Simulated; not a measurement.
Results of a calculation; reference values are marked as such.
Al11+, 2 electrons, occupied as [He] (the NIST ground configuration). Code: a radial shooting solver on a logarithmic mesh with Libxc functionals. Model: scalar-relativistic Kohn-Sham, PBE, spin-polarised, spherical densities, finite nucleus; Fermi nuclear charge, rms radius 3.061 fm.

Normalised radial functions P(r) = r R(r), r in bohr:

r             1s
0.005221  0.4521
0.006078  0.5202
0.007075  0.5973
0.008237  0.6845
0.009589  0.7824
0.01116   0.8918
0.013     1.0130
0.01513   1.1463
0.01761   1.2912
0.02067   1.4553
0.02406   1.6202
0.02801   1.7908
0.03261   1.9631
0.03796   2.1312
0.0442    2.2879
0.05145   2.4244
0.0599    2.5306
0.06973   2.5957
0.08118   2.6091
0.0945    2.5617
0.11      2.4477
0.1281    2.2662
0.1491    2.0228
0.1736    1.7307
0.2021    1.4098
0.2352    1.0848
0.2739    0.7812
0.3188    0.5207
0.3712    0.3172
0.4321    0.1740

1s: eigenvalue -2007.6 eV, 0 radial nodes, <r> = 0.119 bohr, 90 % of the charge inside 0.212 bohr.

Timing: the run behind this took 0.56 s of wall time on one thread (processor not recorded).
